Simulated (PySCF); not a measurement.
Isomers of C3H9NOSi2 and their computed core-level spectra.

Computed, not measured: delta-SCF UKS SCAN, pcX-2 on the ionised atom, pcseg-1 elsewhere, spin-free X2C in PySCF 2.14.0. Geometries: PBE0-D3(BJ)/def2-SVP; isolated species, one conformer each.

Line lists (1s up to Mg, 2p3/2 beyond; areas count atoms within a level, one atom standing for each set equivalent by bonding):
1. C 1s: 289.48 (area 1), 289.78 (area 1), 293.62 (area 1) eV; N 1s: 405.86 eV; O 1s: 536.55 eV; Si 2p3/2: 106.53 eV
2. C 1s: 289.72 (area 1), 291.37 (area 1), 293.82 (area 1) eV; N 1s: 406.56 eV; O 1s: 537.45 eV; Si 2p3/2: 106.51 (area 1), 106.58 (area 1) eV
3. C 1s: 289.70 (area 2), 293.78 (area 1) eV; N 1s: 405.38 eV; O 1s: 537.20 eV; Si 2p3/2: 106.55 (area 1), 106.95 (area 1) eV

Structures:
A. `O=CN[SiH]1C[SiH2]C1`
B. `O=CN/C([SiH3])=C/[SiH3]`
C. `NC(=O)C1[SiH2]C[SiH2]1`

Question: Which list belongs to which compound?

Answer: 
- 1 = C: no other candidate has these counts of sites. C 1s: 289.48 sp3 carbon bound to silicon, 289.78 sp3 carbon bound to silicon, 293.62 amide carbonyl carbon; N 1s: 405.86 amide nitrogen; O 1s: 536.55 amide oxygen; Si 2p3/2: 106.53 SiH2 silicon (×2).
- 2 = B: no other candidate has these counts of sites. C 1s: 289.72 alkene CH carbon, 291.37 vinylic carbon bearing nitrogen, 293.82 amide carbonyl carbon; N 1s: 406.56 amide nitrogen; O 1s: 537.45 amide oxygen; Si 2p3/2: 106.51 SiH3 silicon, 106.58 SiH3 silicon.
- 3 = A: no other candidate has these counts of sites. C 1s: 289.70 sp3 carbon bound to silicon (×2), 293.78 amide carbonyl carbon; N 1s: 405.38 amide nitrogen; O 1s: 537.20 amide oxygen; Si 2p3/2: 106.55 SiH2 silicon, 106.95 SiH silicon.

2p3/2 and 2p1/2 are the ΔSCF energy of one spin-free 2p hole plus the eigenvalues of a spin–orbit and ligand-field matrix of the shell. 2 of these hole states are spin-contaminated (⟨S²⟩ up to 0.98, against 0.75; counted from 0.85) and less certain.

Cost: 3 timed runs behind this (inputs of 16 atoms) needed 60 s to 3.4 min of wall time each, on one thread of various AMD EPYC and Arm Neoverse processors. The hosts were shared, so the times are rough.
